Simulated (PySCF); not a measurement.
Positional isomers: quinoline boryl+boryl. All species are isolated molecules in the gas phase. One relaxed conformer stands for each flexible species; it need not be the lowest. Strings in code marks are SMILES.

Calculation: PBE-D3(BJ)/def2-TZVP // PBE-D3(BJ)/def2-SVP in PySCF. All candidates: neutral, multiplicity 1. 

- HOMO: -6.09 eV
- LUMO: -3.59 eV
- HOMO–LUMO gap: 2.50 eV

### Question
Identify which member has these values.
A. `Bc1cc(B)c2ncccc2c1`
B. `Bc1cc(B)c2ccccc2n1`
C. `Bc1cc(B)c2cccnc2c1`
D. `Bc1ccc(B)c2ncccc12`

### Answer
A, `Bc1cc(B)c2ncccc2c1`. The others give `Bc1ccc(B)c2ncccc12`: -5.99 eV, -3.89 eV, 2.10 eV; `Bc1cc(B)c2cccnc2c1`: -6.27 eV, -3.65 eV, 2.62 eV; `Bc1cc(B)c2ccccc2n1`: -6.03 eV, -3.88 eV, 2.15 eV
